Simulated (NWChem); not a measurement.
```
            SMILES  formula  geometry optimised at
-  ---------------  -------  ---------------------
A  [OH2]->[Cu][Cl]  CuH2OCl          PBE0/def2-SVP
B   [OH2]->[Cu][I]   CuH2OI          PBE0/def2-SVP
C     [OH2]->[CuH]    CuH3O          PBE0/def2-SVP
D  [OH2]->[Cu][Br]  CuH2OBr          PBE0/def2-SVP
```

### Question
Rank by static isotropic polarisability, lowest first, as NWChem gives it at CAM-B3LYP/def2-SVPD; def2 core potentials past Kr.

### Answer
C (40.8 bohr³), A (43.8 bohr³), D (52.7 bohr³), B (68.0 bohr³)
